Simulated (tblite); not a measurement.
C5H7ClF (doublet state).
SMILES with atom numbers: `[CH2:1]=[C:2]([F:3])[C:4]([CH3:5])[CH2:6][Cl:7]` (hydrogens: H8, H9 on C1; H10, H11, H12 on C5; H13, H14 on C6)
Bond orders are those of one Lewis drawing.

Computed with GFN2-xTB (tblite), gas phase: L-BFGS steps from a force-field or distance-geometry start until the largest atomic force falls under 0.01 eV/Å.

Step 62: E = -638.9783 eV
```
atom  x, y, z in Å  |  force x, y, z in eV/Å
C1      2.1321    0.3071   -0.1639    0.054   0.207   0.052
C2      1.0204   -0.4462   -0.3804   -0.064   0.127   0.191
F3      1.1811   -1.6070   -1.0665    0.089  -0.006  -0.066
C4     -0.2891   -0.1871    0.0405   -0.102   0.069   0.076
C5     -1.3819   -1.1633   -0.2380    0.026   0.042  -0.064
C6     -0.6828    1.0866    0.6929    0.035   0.050   0.131
Cl7    -0.1683    2.5582   -0.2546   -0.141  -0.145   0.011
H8      3.0912    0.0743   -0.5892   -0.114  -0.217   0.004
H9      2.0783    1.2006    0.4293   -0.050  -0.026  -0.060
H10    -0.9722   -2.1501   -0.4388   -0.050   0.005  -0.011
H11    -1.9337   -0.8349   -1.1235   -0.080  -0.074   0.028
H12    -2.0868   -1.2263    0.5955    0.119   0.054  -0.107
H13    -0.2168    1.2285    1.6746    0.006  -0.052  -0.112
H14    -1.7724    1.1593    0.7999    0.272  -0.034  -0.074
```

Step 63: E = -638.9882 eV
```
atom  x, y, z in Å  |  force x, y, z in eV/Å
C1      2.1292    0.3147   -0.1631    0.042   0.061   0.028
C2      1.0255   -0.4524   -0.3680   -0.109   0.149   0.148
F3      1.1929   -1.6164   -1.0469    0.089   0.003  -0.058
C4     -0.2853   -0.1913    0.0428   -0.101   0.106   0.137
C5     -1.3806   -1.1545   -0.2468    0.008  -0.051  -0.009
C6     -0.6775    1.0786    0.7001   -0.031   0.108   0.129
Cl7    -0.1983    2.5440   -0.2720   -0.100  -0.083  -0.011
H8      3.0814    0.0689   -0.5905   -0.003  -0.174  -0.003
H9      2.0746    1.2067    0.4264   -0.041   0.060  -0.028
H10    -0.9825   -2.1417   -0.4505    0.014  -0.096  -0.048
H11    -1.9315   -0.8207   -1.1237   -0.135   0.001  -0.146
H12    -2.0888   -1.2194    0.5787    0.048   0.050   0.028
H13    -0.1919    1.2337    1.6703   -0.020  -0.064  -0.122
H14    -1.7679    1.1495    0.8211    0.339  -0.071  -0.046
```

Q: Estimate the geometry and energy of step 64. (The exact step hangs on the optimiser's Hessian estimate; all steps are aligned on step 63, rigid shifts and turns removed.)

A: E = -638.9987 eV, largest force 0.354 eV/Å
```
atom  x, y, z in Å  |  force x, y, z in eV/Å
C1      2.1250    0.3227   -0.1566   -0.009  -0.132  -0.012
C2      1.0301   -0.4622   -0.3466   -0.062   0.104   0.065
F3      1.2067   -1.6323   -1.0170    0.080   0.082  -0.015
C4     -0.2821   -0.2017    0.0564   -0.096   0.128   0.133
C5     -1.3838   -1.1452   -0.2620   -0.026  -0.078  -0.035
C6     -0.6653    1.0685    0.7125    0.029   0.170   0.197
Cl7    -0.2552    2.5218   -0.3197   -0.095  -0.101   0.020
H8      3.0747    0.0723   -0.5856    0.033  -0.129   0.013
H9      2.0592    1.2133    0.4282   -0.011   0.156   0.004
H10    -1.0019   -2.1348   -0.4793    0.054  -0.118  -0.065
H11    -1.9277   -0.7901   -1.1351   -0.102   0.023  -0.162
H12    -2.0998   -1.2149    0.5528   -0.011   0.038   0.114
H13    -0.1303    1.2560    1.6558   -0.134  -0.095  -0.246
H14    -1.7504    1.1262    0.8741    0.350  -0.049  -0.012
```

The energy changes by -0.0106 eV. The first-order estimate −F·Δx gives -0.0146 eV and the mean of the old and new forces, exact on a quadratic surface, -0.0104 eV. The step makes an angle of 81° with the force vector and moves no atom by more than 0.077 Å.

The cost below is that of the whole relaxation. Time: 0.76 s of wall time. Hardware: an Arm Neoverse V1 with one thread, no GPU, shared host with 32 logical CPUs at a one-minute load of 12.
